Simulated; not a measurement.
BH5S (SMILES B.S) moved off its minimum; all values from the program, cores frozen in correlated methods.
(charge 0, multiplicity 1)
```xyz
7

B     -1.2290    -0.6674    -0.0644
H     -1.2470    -1.1965     1.0275
H     -1.9901     0.2860    -0.1596
H     -1.0944    -1.4130    -1.0076
S      0.4494     0.3147     0.0980
H      1.4101    -0.6521    -0.0619
H      0.7192     0.7026    -1.1308
```

```
level                    largest force (eV/Å)  on atom  rms difference from CCSD(T)/aug-cc-pV(T+d)Z (eV/Å)  dipole (D)
-----------------------  --------------------  -------  --------------------------------------------------  ----------
HF/def2-TZVPP                            2.17       S5                                               0.287        3.93
PBE/def2-TZVPP                           1.19       H7                                               0.244        3.69
r2SCAN/def2-TZVPP                        1.10       S5                                               0.128        3.75
B3LYP/def2-TZVPP                         1.21       S5                                               0.062        3.76
wB97M-V/def2-TZVPP                       1.28       S5                                               0.056        3.85
MP2/aug-cc-pV(T+d)Z                      1.37       S5                                               0.070        3.77
CCSD(T)/aug-cc-pV(T+d)Z                  1.33       S5                                               0.000        3.76
```

The differences count from one level among others, with limits of its own. Forces at CCSD(T)/aug-cc-pV(T+d)Z (eV/Å):

| atom | Fx | Fy | Fz |
|---|---|---|---|
| B1 | -0.387 | -0.092 | 0.064 |
| H2 | -0.099 | 0.028 | -0.144 |
| H3 | 0.101 | -0.394 | -0.077 |
| H4 | -0.177 | 0.172 | 0.111 |
| S5 | 1.147 | -0.547 | 0.380 |
| H6 | -0.501 | 0.371 | 0.378 |
| H7 | -0.083 | 0.463 | -0.712 |
